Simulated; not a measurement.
Values are calculated unless marked as measured or tabulated.
Bh III, 105 electrons, occupied as [Hg] 5f14 6p5.5 6d4.5 7s1 (fractional occupations, a model configuration). Code: a radial shooting solver on a logarithmic mesh with Libxc functionals. Model: Dirac Kohn-Sham, LDA (Slater exchange, Perdew-Wang correlation), spin-unpolarised, spherical densities, finite nucleus; open shells fill j = l - 1/2 first; Fermi nuclear charge, rms radius 5.97 fm (estimated from 0.836 A^(1/3) + 0.57 fm).

Normalised radial functions P(r) = r R(r) (large component), r in bohr:

r,5f5/2,6d3/2,7s1/2
0.0004705,0.0000,0.0000,0.0304
0.0006479,0.0000,0.0000,0.0365
0.0008922,0.0000,0.0000,0.0432
0.001229,0.0000,0.0001,0.0503
0.001692,0.0000,0.0002,0.0573
0.00233,0.0000,0.0004,0.0631
0.003209,0.0000,0.0007,0.0661
0.004419,0.0000,0.0015,0.0641
0.006086,0.0001,0.0031,0.0538
0.008381,0.0003,0.0063,0.0322
0.01154,0.0008,0.0128,-0.0021
0.01589,0.0024,0.0254,-0.0453
0.02189,0.0069,0.0483,-0.0838
0.03014,0.0189,0.0857,-0.0927
0.04151,0.0490,0.1364,-0.0463
0.05717,0.1164,0.1823,0.0510
0.07936,0.2503,0.1774,0.1296
0.1093,0.4485,0.0674,0.0762
0.1505,0.6409,-0.1318,-0.0999
0.2073,0.6413,-0.2585,-0.1725
0.2854,0.2572,-0.1107,0.0364
0.3931,-0.4528,0.2395,0.2485
0.5413,-1.0729,0.3765,0.0493
0.7454,-1.1983,0.0423,-0.3287
1.027,-0.8803,-0.4909,-0.2811
1.414,-0.4590,-0.7985,0.2267
1.947,-0.1699,-0.7447,0.6769
2.681,-0.0421,-0.4749,0.6969
3.692,-0.0061,-0.2023,0.3971
5.085,-0.0004,-0.0511,0.1218
7.002,0.0000,-0.0064,0.0175
9.643,0.0000,-0.0003,0.0009

5f5/2: eigenvalue -57.113 eV, 1 radial node at r = 0.324 bohr, <r> = 0.820 bohr, 90 % of the charge inside 1.26 bohr. 6d3/2: eigenvalue -23.160 eV, 3 radial nodes at r = 0.123, 0.318, 0.765 bohr, <r> = 1.90 bohr, 90 % of the charge inside 2.85 bohr. 7s1/2: eigenvalue -23.086 eV, 6 radial nodes at r = 0.0113, 0.0489, 0.127, 0.274, 0.563, 1.25 bohr, <r> = 2.57 bohr, 90 % of the charge inside 3.67 bohr.

Run time: the calculation behind this took 0.24 s (wall time) on one thread (processor not recorded).
